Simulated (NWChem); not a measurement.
|  | SMILES | formula | geometry optimised at |
|---|---|---|---|
| A | [SiH3][O][CdH] | CdSiH4O | PBE-D3(BJ)/def2-SVP |
| B | [OH][Sb]([OH])[F] | SbH2O2F | PBE0/def2-SVP |
| C | [AlH] | AlH, singlet | PBE0/def2-SVP |
| D | C=[CH][AlH][Br] | C2H4AlBr | B3LYP/6-31G* (spherical d) |

### Question
Rank by static isotropic polarisability, lowest first, as NWChem gives it at PBE/def2-SVPD; def2 core potentials past Kr. Flexible species stand in one conformer each, which need not be the lowest.

### Answer
C (46.5 bohr³), B (49.8 bohr³), A (66.4 bohr³), D (77.8 bohr³)
